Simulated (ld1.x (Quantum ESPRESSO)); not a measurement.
# Building the TM potential for tellurium (LDA (PZ), scalar-relativistic).

ld1.x (Quantum ESPRESSO) 7.5 was run on this input:

```
&input
   title='Te', zed=52., rel=1, dft='PZ', iswitch=3,
   config='[Kr] 4d10 5s2 5p4',
   nld=3, rlderiv=2.60, eminld=-5.0, emaxld=5.0, deld=0.02
 /
 &inputp
   pseudotype=2, tm=.true., lloc=2,
   nlcc=.false.,
   file_pseudopw='Te.UPF', file_wfcaegen='ae.wfc', file_wfcncgen='nc.wfc', file_beta='beta', file_chi='chi'
 /
3
5S  1  0   2.00   0.00  1.70  1.70  0.0
5P  2  1   4.00   0.00  2.40  2.40  0.0
4D  3  2  10.00   0.00  0.90  0.90  0.0
 &test
   configts(1)='4d10 5s2 5p4'
 /
```

Command:

```bash
ld1.x < Te.in > Te.out
```

The program printed (shortened: banner, matrices, multipoles, cross overlaps and the repeated all-electron block are left out):

```
Program LD1 v.7.5
     --------------------------- All-electron run ----------------------------

     Te
     scalar relativistic calculation

     atomic number is 52.00
     dft =PZ   lsd =0 sic =0 latt =0  beta=0.20 tr2=1.0E-14
     Exchange-correlation= PZ
                           (   1   1   0   0   0   0   0)
     mesh =1245 r(mesh) =  99.36066 a.u. xmin = -7.00 dx = 0.01250
     1 Ry =  13.60569312 eV, c = 137.03599908

     n l     nl                  e(Ry)          e(Ha)          e(eV)
     1 0     1S 1( 2.00)     -2322.0765     -1161.0383    -31593.4607
     2 0     2S 1( 2.00)      -356.1619      -178.0809     -4845.8289
     2 1     2P 1( 6.00)      -319.9077      -159.9539     -4352.5660
     3 0     3S 1( 2.00)       -70.8399       -35.4200      -963.8264
     3 1     3P 1( 6.00)       -59.0541       -29.5271      -803.4722
     4 0     4S 1( 2.00)       -12.0532        -6.0266      -163.9921
     4 1     4P 1( 6.00)        -8.3930        -4.1965      -114.1930
     3 2     3D 1(10.00)       -41.1817       -20.5908      -560.3049
     4 2     4D 1(10.00)        -3.0646        -1.5323       -41.6958
     5 0     5S 1( 2.00)        -1.1290        -0.5645       -15.3605
     5 1     5P 1( 4.00)        -0.4496        -0.2248        -6.1171

     final scf error:  9.5E-15 reached in  36 iterations

     Etot =  -13577.696953 Ry,   -6788.848477 Ha, -184733.978065 eV

     Ekin =   14222.673736 Ry,    7111.336868 Ha,  193509.334242 eV
     Encl =  -32856.317009 Ry,  -16428.158505 Ha, -447032.966382 eV
     Eh   =    5395.624922 Ry,    2697.812461 Ha,   73411.216895 eV
     Exc  =    -339.678602 Ry,    -169.839301 Ha,   -4621.562821 eV

     normalization and overlap integrals

     s(1S/1S) =  1.000000  <r> =   0.0278  <r2> =    0.0010  r(max) =   0.0181
     s(2S/2S) =  1.000000  <r> =   0.1200  <r2> =    0.0170  r(max) =   0.1014
     s(2P/2P) =  1.000000  <r> =   0.1048  <r2> =    0.0134  r(max) =   0.0810
     s(3S/3S) =  1.000000  <r> =   0.3226  <r2> =    0.1190  r(max) =   0.2934
     s(3P/3P) =  1.000000  <r> =   0.3206  <r2> =    0.1192  r(max) =   0.2861
     s(4S/4S) =  1.000000  <r> =   0.7646  <r2> =    0.6613  r(max) =   0.7038
     s(4P/4P) =  1.000000  <r> =   0.8213  <r2> =    0.7699  r(max) =   0.7399
     s(3D/3D) =  1.000000  <r> =   0.2970  <r2> =    0.1045  r(max) =   0.2372
     s(4D/4D) =  1.000000  <r> =   0.9732  <r2> =    1.1147  r(max) =   0.8076
     s(5S/5S) =  1.000000  <r> =   2.0763  <r2> =    4.9022  r(max) =   1.7749
     s(5P/5P) =  1.000000  <r> =   2.6629  <r2> =    8.2318  r(max) =   2.1679

     ------------------------ End of All-electron run ------------------------

     --------------------- Generating NC pseudopotential ---------------------

      Generating local pot.: lloc=2, matching radius rcloc =   0.9000

      Wfc   5S  rcut= 1.688  Using Troullier-Martins method

      Wfc   5P  rcut= 2.396  Using Troullier-Martins method

     ------------------- End of pseudopotential generation -------------------

     Computing logarithmic derivative in   2.59874
     Computing logarithmic derivative in   2.59874
     Computing the partial wave expansion
     R is outside the sphere for l=    0 j= 0.00
     R is outside the sphere for l=    1 j= 0.00
       no projector for channel:   2

     ---------------------- Testing the pseudopotential ----------------------

     Te
     scalar relativistic calculation

     atomic number is 52.00   valence charge is 16.00
     dft =PZ   lsd =0 sic =0 latt =0  beta=0.20 tr2=1.0E-14
     mesh =1245 r(mesh) =  99.36066 xmin = -7.00 dx = 0.01250

     n l     nl             e AE (Ry)        e PS (Ry)    De AE-PS (Ry)
     3 2     4D   1(10.00)       -3.06458       -3.06457       -0.00002
     1 0     5S   1( 2.00)       -1.12898       -1.12898        0.00001
     2 1     5P   1( 4.00)       -0.44960       -0.44960        0.00000

     eps = 3.1E-15  iter = 11

     Etot =  -13577.696953 Ry,   -6788.848477 Ha, -184733.978065 eV
     Etotps =  -188.801526 Ry,     -94.400763 Ha,   -2568.775629 eV

     Ekin =     129.455105 Ry,      64.727552 Ha,    1761.326429 eV
     Encl =    -464.013051 Ry,    -232.006525 Ha,   -6313.219176 eV
     Ehrt =     160.191729 Ry,      80.095864 Ha,    2179.519500 eV
     Ecxc =     -19.494461 Ry,      -9.747230 Ha,    -265.235653 eV
     Epseu=       5.059152 Ry,       2.529576 Ha,      68.833271 eV

     ---------------------- End of pseudopotential test ----------------------
```

Note: ghost states, extra bound levels that the all-electron valence spectrum of the same l lacks: s at -258.3 eV, p at -92.0 eV. A true bound ghost makes a file unfit for plane-wave use.

Generation and configuration tests took about 2 s on one core of a shared server CPU.

Transferability test of the new file with ld1.x, input:

```
&input
   title='Te', zed=52., rel=1, dft='PZ', iswitch=2,
   config='[Kr] 4d10 5s2 5p4'
 /
 &test
   file_pseudo='Te.UPF', nconf=10,
   configts(1)='4d10 5s2 5p4',
   configts(2)='4d10 5s2 5p3',
   configts(3)='4d10 5s2 5p2',
   configts(4)='4d10 5s2 5p1',
   configts(5)='4d10 5s2 5p4.3',
   configts(6)='4d10 5s0 5p6',
   configts(7)='4d9 5s2 5p4',
   configts(8)='4d10 5s2 5p0',
   configts(9)='4d10 5s2 5p4', lsdts(9)=1,
   configts(10)='4d10 5s2 5p3', lsdts(10)=1
 /
```

```bash
ld1.x < Te.test.in > Te.test.out
```

Pseudopotential blocks of its output, shortened (energy terms left out; the distinct warnings before each block abridged to one line each):

```
     ---------------------- Testing the pseudopotential ----------------------

     n l     nl             e AE (Ry)        e PS (Ry)    De AE-PS (Ry)
     3 2     4D   1(10.00)       -3.06458       -3.06457       -0.00002
     1 0     5S   1( 2.00)       -1.12898       -1.12898        0.00001
     2 1     5P   1( 4.00)       -0.44960       -0.44960        0.00000

     eps = 6.8E-15  iter =  9

     Etot =  -13577.696953 Ry,   -6788.848477 Ha, -184733.978065 eV
     Etotps =  -188.801528 Ry,     -94.400764 Ha,   -2568.775647 eV

     ---------------------- End of pseudopotential test ----------------------

          ---------------------- Testing the pseudopotential ----------------------

     n l     nl             e AE (Ry)        e PS (Ry)    De AE-PS (Ry)
     3 2     4D   1(10.00)       -3.72966       -3.72539       -0.00428
     1 0     5S   1( 2.00)       -1.74453       -1.74387       -0.00067
     2 1     5P   1( 3.00)       -1.02138       -1.02103       -0.00035

     eps = 2.1E-15  iter = 14

     Etot =  -13576.968165 Ry,   -6788.484083 Ha, -184724.062397 eV
     Etotps =  -188.072702 Ry,     -94.036351 Ha,   -2558.859474 eV
     dEtot_ae =       0.728788 Ry
     dEtot_ps =       0.728825 Ry,   Delta E=      -0.000037 Ry

     ---------------------- End of pseudopotential test ----------------------

          ---------------------- Testing the pseudopotential ----------------------

     n l     nl             e AE (Ry)        e PS (Ry)    De AE-PS (Ry)
     3 2     4D   1(10.00)       -4.48943       -4.47808       -0.01135  !
     1 0     5S   1( 2.00)       -2.43075       -2.42893       -0.00182
     2 1     5P   1( 2.00)       -1.66050       -1.65946       -0.00104

     eps = 7.0E-15  iter = 18

     Etot =  -13575.632435 Ry,   -6787.816218 Ha, -184705.888862 eV
     Etotps =  -186.737282 Ry,     -93.368641 Ha,   -2540.690151 eV
     dEtot_ae =       2.064518 Ry
     dEtot_ps =       2.064246 Ry,   Delta E=       0.000272 Ry

     ---------------------- End of pseudopotential test ----------------------

          ---------------------- Testing the pseudopotential ----------------------

     n l     nl             e AE (Ry)        e PS (Ry)    De AE-PS (Ry)
     3 2     4D   1(10.00)       -5.32587       -5.30458       -0.02129  !
     1 0     5S   1( 2.00)       -3.17071       -3.16730       -0.00341
     2 1     5P   1( 1.00)       -2.35117       -2.34912       -0.00205

     eps = 1.9E-15  iter = 11

     Etot =  -13573.630912 Ry,   -6786.815456 Ha, -184678.656752 eV
     Etotps =  -184.736745 Ry,     -92.368373 Ha,   -2513.471466 eV
     dEtot_ae =       4.066041 Ry
     dEtot_ps =       4.064782 Ry,   Delta E=       0.001259 Ry

     ---------------------- End of pseudopotential test ----------------------

          ---------------------- Testing the pseudopotential ----------------------

     n l     nl             e AE (Ry)        e PS (Ry)    De AE-PS (Ry)
     3 2     4D   1(10.00)       -2.88812       -2.88886        0.00073
     1 0     5S   1( 2.00)       -0.96236       -0.96247        0.00012
     2 1     5P   1( 4.30)       -0.29498       -0.29503        0.00005

     eps = 3.5E-15  iter =  9

     Etot =  -13577.808384 Ry,   -6788.904192 Ha, -184735.494151 eV
     Etotps =  -188.912995 Ry,     -94.456498 Ha,   -2570.292238 eV
     dEtot_ae =      -0.111430 Ry
     dEtot_ps =      -0.111467 Ry,   Delta E=       0.000037 Ry

     ---------------------- End of pseudopotential test ----------------------

          ---------------------- Testing the pseudopotential ----------------------

     n l     nl             e AE (Ry)        e PS (Ry)    De AE-PS (Ry)
     3 2     4D   1(10.00)       -3.25619       -3.25924        0.00305
     1 0     5S   1( 0.00)       -1.23717       -1.23670       -0.00047
     2 1     5P   1( 6.00)       -0.52692       -0.52646       -0.00046

     eps = 9.6E-15  iter = 12

     Etot =  -13576.306721 Ry,   -6788.153361 Ha, -184715.062990 eV
     Etotps =  -187.411302 Ry,     -93.705651 Ha,   -2549.860665 eV
     dEtot_ae =       1.390232 Ry
     dEtot_ps =       1.390226 Ry,   Delta E=       0.000007 Ry

     ---------------------- End of pseudopotential test ----------------------

          Warning: n=2, l=1 expected 0 nodes, found 1
     ---------------------- Testing the pseudopotential ----------------------

     n l     nl             e AE (Ry)        e PS (Ry)    De AE-PS (Ry)
     3 2     4D   1( 9.00)       -4.21202       -4.24048        0.02846  !
     1 0     5S   1( 2.00)       -1.90382       -1.90032       -0.00350
     2 1     5P   1( 4.00)       -1.12663       -1.12049       -0.00614  !

     eps = 3.5E-15  iter = 12

     Etot =  -13574.072529 Ry,   -6787.036264 Ha, -184684.665255 eV
     Etotps =  -185.161424 Ry,     -92.580712 Ha,   -2519.249511 eV
     dEtot_ae =       3.624425 Ry
     dEtot_ps =       3.640104 Ry,   Delta E=      -0.015679 Ry

     ---------------------- End of pseudopotential test ----------------------

          ---------------------- Testing the pseudopotential ----------------------

     n l     nl             e AE (Ry)        e PS (Ry)    De AE-PS (Ry)
     3 2     4D   1(10.00)       -6.22790       -6.19380       -0.03410  !
     1 0     5S   1( 2.00)       -3.95225       -3.94694       -0.00531  !
     2 1     5P   1( 0.00)       -3.08062       -3.07738       -0.00325

     eps = 4.7E-15  iter =  8

     Etot =  -13570.918378 Ry,   -6785.459189 Ha, -184641.750849 eV
     Etotps =  -182.026124 Ry,     -91.013062 Ha,   -2476.591589 eV
     dEtot_ae =       6.778575 Ry
     dEtot_ps =       6.775403 Ry,   Delta E=       0.003172 Ry

     ---------------------- End of pseudopotential test ----------------------

          ---------------------- Testing the pseudopotential ----------------------

     n l     nl             e AE (Ry)        e PS (Ry)    De AE-PS (Ry)
     3 2     4D   1( 5.00)       -3.06633       -3.06688        0.00055
     1 0     5S   1( 1.00)       -1.15852       -1.15970        0.00118
     2 1     5P   1( 3.00)       -0.47894       -0.47950        0.00056
     3 2     4D   2( 5.00)       -3.05098       -3.04971       -0.00126
     1 0     5S   2( 1.00)       -1.08588       -1.08406       -0.00182
     2 1     5P   2( 1.00)       -0.40777       -0.40678       -0.00099

     eps = 5.8E-16  iter = 11

     Etot =  -13577.732220 Ry,   -6788.866110 Ha, -184734.457895 eV
     Etotps =  -188.837583 Ry,     -94.418791 Ha,   -2569.266198 eV
     dEtot_ae =      -0.035267 Ry
     dEtot_ps =      -0.036055 Ry,   Delta E=       0.000788 Ry

     ---------------------- End of pseudopotential test ----------------------

          ---------------------- Testing the pseudopotential ----------------------

     n l     nl             e AE (Ry)        e PS (Ry)    De AE-PS (Ry)
     3 2     4D   1( 5.00)       -3.73049       -3.72682       -0.00367
     1 0     5S   1( 1.00)       -1.79227       -1.79339        0.00112
     2 1     5P   1( 3.00)       -1.07032       -1.07087        0.00055
     3 2     4D   2( 5.00)       -3.70371       -3.69679       -0.00691  !
     1 0     5S   2( 1.00)       -1.66212       -1.65782       -0.00430
     2 1     5P   2( 0.00)       -0.93658       -0.93401       -0.00257

     eps = 3.7E-16  iter = 11

     Etot =  -13577.064518 Ry,   -6788.532259 Ha, -184725.373344 eV
     Etotps =  -188.171401 Ry,     -94.085701 Ha,   -2560.202338 eV
     dEtot_ae =       0.632435 Ry
     dEtot_ps =       0.630127 Ry,   Delta E=       0.002309 Ry

     ---------------------- End of pseudopotential test ----------------------
```
